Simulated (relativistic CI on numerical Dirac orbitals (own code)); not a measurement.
**Line list: Electric-dipole lines, Sg³⁵⁺**

These numbers are calculated, not measured: Dirac-Coulomb-Breit CI, orbitals from a KLI potential per configuration, model QED, unscaled Slater integrals (own radial code, finite nucleus).

Configurations in the expansion (outside the closed core [Kr] 4d10 4f14): 5s²5p⁶5d³, 5s²5p⁶5d²5f, 5s²5p⁵5d⁴, 5s²5p⁶5d²5g, 5s²5p⁶5d²6s, 5s²5p⁵5d³5f, 5s5p⁶5d⁴, 5s²5p⁶5d5f6s, 5s²5p⁶5d²6p, 5s²5p⁵5d³5g, 5s5p⁶5d³5f, 5s²5p⁶5d5f5g, 5s²5p⁶5d6s6p, 5s²5p⁶5d²6d, 5s5p⁶5d³5g, 5s²5p⁶5d²7s, 5s²5p⁶5d²6g, 5s²5p⁶5d²7d, 5s5p⁶5d³6s, 5s²5p⁶5d²8s, 5s²5p⁶5d²8d, 5s²5p⁶5d5f², 5s²5p⁶5f³, 5s²5p⁶5f²5g, 5s²5p⁶5f²6s, 5s²5p⁵5d5f³, 5s²5p⁶5d6s², 5s²5p⁶5f6s², 5s²5p⁶5g6s², 5s²5p⁵5d5f6s², 5s²5p⁶5d6p², 5s²5p⁶5f6p², 5s²5p⁶5g6p², 5s²5p⁶6s6p², 5s²5p⁵5d5f6p². Double excitations out of closed p, d and f shells are left out; levels of such configurations are missing from the list, as are those of other unlisted configurations, and high levels can miss mixing partners. These lack a partner that the ground configuration has and come out too high: 5s²5p⁶5d²6p, 5s²5p⁵5d³5g, 5s5p⁶5d³5f, 5s²5p⁶5d²6d, 5s5p⁶5d³5g.

```
λ vac (Å)                  Lower                      Upper   A (s⁻¹)  E lower (eV)  E upper (eV)
   36.345    5s²5p⁶5d³ ²H9/2 [4]     5s²5p⁵5d⁴ ²F°7/2 [272]  5.89e+12        28.833       369.965
   36.897    5s²5p⁶5d³ ⁴F3/2 [1]     5s²5p⁵5d⁴ ⁴D°1/2 [237]  9.65e+12         0.000       336.025
   36.968    5s²5p⁶5d³ ²D5/2 [7]     5s²5p⁵5d⁴ ²D°5/2 [275]  4.74e+12        36.170       371.549
   37.754    5s²5p⁶5d³ ²H9/2 [4]     5s²5p⁵5d⁴ ²H°9/2 [256]  4.48e+12        28.833       357.231
   52.250    5s²5p⁶5d³ ²G7/2 [5]   5s²5p⁶5d²5f ²G°9/2 [182]  2.06e+12        28.876       266.166
   52.402    5s²5p⁶5d³ ⁴F3/2 [1]   5s²5p⁶5d²5f ²F°5/2 [112]  5.00e+12         0.000       236.602
   52.619    5s²5p⁶5d³ ²H9/2 [4]  5s²5p⁶5d²5f ²I°11/2 [175]  4.91e+12        28.833       264.458
   52.668    5s²5p⁶5d³ ⁴F5/2 [2]   5s²5p⁶5d²5f ²G°7/2 [164]  1.88e+12        25.583       260.990
   52.900    5s²5p⁶5d³ ⁴F5/2 [2]   5s²5p⁶5d²5f ⁴F°5/2 [162]  1.61e+12        25.583       259.959
   53.134    5s²5p⁶5d³ ⁴F3/2 [1]   5s²5p⁶5d²5f ²D°3/2 [104]  3.24e+12         0.000       233.344
   53.194    5s²5p⁶5d³ ²G7/2 [5]   5s²5p⁶5d²5f ²H°9/2 [170]  1.93e+12        28.876       261.957
   53.415    5s²5p⁶5d³ ²G7/2 [5]   5s²5p⁶5d²5f ²G°7/2 [164]  1.65e+12        28.876       260.990
   54.012    5s²5p⁶5d³ ⁴F7/2 [8]   5s²5p⁶5d²5f ⁴G°9/2 [200]  2.16e+12        54.005       283.556
   54.050  5s²5p⁶5d³ ²H11/2 [13]  5s²5p⁶5d²5f ²I°13/2 [208]  3.93e+12        58.501       287.891
   54.143    5s²5p⁶5d³ ⁴F9/2 [9]  5s²5p⁶5d²5f ⁴G°11/2 [201]  2.60e+12        55.604       284.597
   54.391    5s²5p⁶5d³ ⁴F9/2 [9]   5s²5p⁶5d²5f ⁴G°9/2 [200]  1.74e+12        55.604       283.556
   54.564   5s²5p⁶5d³ ²F7/2 [15]   5s²5p⁶5d²5f ²G°9/2 [210]  2.97e+12        61.043       288.272
   55.841    5s²5p⁶5d³ ²H9/2 [4]   5s²5p⁶5d²5f ²G°9/2 [146]  1.31e+12        28.833       250.865
   58.810   5s²5p⁶5d³ ²G9/2 [17]  5s²5p⁶5d²5f ²H°11/2 [217]  2.49e+12        84.044       294.866
   59.675   5s²5p⁶5d³ ²G9/2 [17]   5s²5p⁶5d²5f ²G°9/2 [212]  2.03e+12        84.044       291.811
```

Terms are leading LS components. Brackets give the number of a level in order of energy, since labels repeat. The list gives strong lines, with weight on those to low levels, without lines whose two gauges differ by over a factor of 2.5, among the lowest 400 of 8920 levels, so that lines to higher ones, which can be the strongest, are missing. Levels whose partners in the same complex of configurations lie outside the list can be far off, and so can their lines. Rates are taken at the computed energies, electric ones in the length gauge.

At this charge energies of transitions that change n are usually good to better than 1 %, and those within a shell (Δn = 0) to a few per cent. Terms inside the open d or f shell come out 10 to 20 % too wide with unscaled integrals.

LS names give the leading component of a level, which can be under half, so a name can repeat, a term be missing and a line seem to break the LS rules.

The run behind this needed 15 s (wall time) on one thread of Arm Neoverse V1. The host was shared with other jobs, which can slow a run.
